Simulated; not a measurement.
Results of a calculation; reference values are marked as such.
Species: the tellurium ion Te4+. Configuration: [Kr] 4d10 5s2. Code: a radial shooting solver on a logarithmic mesh with Libxc functionals. Model: scalar-relativistic Kohn-Sham, SOGGA, spin-unpolarised, spherical densities, finite nucleus; Fermi nuclear charge, rms radius 4.7423 fm.

Normalised radial functions P(r) = r R(r), r in bohr:

```
   r/bohr * 6s (the largest magnitude, 0.636, reaches the edge; | marks zero)
 0.001763                             |*
 0.002738                             |*
 0.004285                             | *
 0.006707                             | *
   0.0105                             |  *
  0.01643                             |  *
  0.02572                             | *
  0.04025                            *|
    0.063                         *   |
  0.09861                         *   |
   0.1543                             | *
   0.2396                             |      *
   0.3751                            *|
   0.5871                   *         |
   0.9189                             | *
    1.438                             |                *
    2.251                          *  |
    3.523  *                          |
    5.514                *            |
    8.631                            *|
```

6s (empty): eigenvalue -23.151 eV, 5 radial nodes at r = 0.0346, 0.137, 0.365, 0.878, 2.15 bohr, <r> = 3.74 bohr, 90 % of the charge inside 5.23 bohr.

The run behind this took 0.12 s of wall time on one thread (processor not recorded).
